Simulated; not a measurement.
`O=Cc1ccco1` + H₂Te → `O=C[TeH]` + `c1ccoc1` at 600 K and 1 bar (substitution at a C–C bond).

Isolated molecules relaxed with PBE0-D4/def2-TZVP; ΔE leaves out vibrations. CBS: MP2 limit from def2 TZ/QZ plus the TZ coupled-cluster correction, frozen cores. Elements past krypton have def2 core potentials. For Te outer-core shells are correlated without core-valence functions, which leaves a few kJ/mol of doubt a bond. Each species was taken in one conformer, which may not be the lowest.

| species | CCSD(T)/CBS energy (Eh) | H − E (kJ/mol) | S (J/(mol·K)) |
| --- | --- | --- | --- |
| `O=Cc1ccco1` | -342.97029 | 265.3 | 402.5 |
| H₂Te | -268.91024 | 52.9 | 255.0 |
| `O=C[TeH]` | -382.12128 | 99.1 | 337.3 |
| `c1ccoc1` | -229.75407 | 225.6 | 330.1 |

H − E and S are ideal-gas, rigid-rotor, harmonic terms from PBE0-D4/def2-TZVP, for one conformer and one mirror image of each species. 1 Eh = 2625.50 kJ/mol, R = 8.31446 J/(mol·K).

**Question.** By hand: ΔE, ΔH, ΔS and ΔG.

**Answer.** ΔE = (-382.12128) + (-229.75407) − (-342.97029) − (-268.91024) = 0.00518 Eh = 13.6 kJ/mol. Δ(H − E) = 99.1 + 225.6 − 265.3 − 52.9 = 6.5, so ΔH = 20.1 kJ/mol. ΔS = 337.3 + 330.1 − 402.5 − 255.0 = 9.9 J/(mol·K). ΔG = 20.1 − 600 × (9.9)/1000 = 14.2 kJ/mol.

**Question.** By hand: the equilibrium constant, and the temperature at which ΔG would vanish if ΔH and ΔS stayed fixed.

**Answer.** log₁₀ K = −ΔG/(RT ln 10) = -1.2. ΔG = 0 at ΔH/ΔS = 2030 K, though so small a ΔS makes that figure unsure.

The number of gas molecules stays the same, so ΔS is small and ΔH decides. A doubt of 5 kJ/mol in ΔE shifts log₁₀ K by 0.4 here. Other conformers and mirror images would add mixing entropy, several J/(mol·K) or more a flexible species. These are equilibria of isolated gas molecules and say nothing of rates. Largest T1 diagnostic: 0.016 (customary marks: 0.02 for closed shells, 0.045 for open ones).

Wall times of runs on species here (3 to 11 atoms): PBE0-D4/def2-TZVP relaxation (4 runs), 1.4 to 40 s each; PBE0-D4/def2-TZVP vibrational analysis (4 runs), 1.5 s to 4.6 min each. They ran on 2 to 4 threads of Arm Neoverse V1 or Arm Neoverse V2 (where recorded). Some hosts were shared, and the program was a development build.
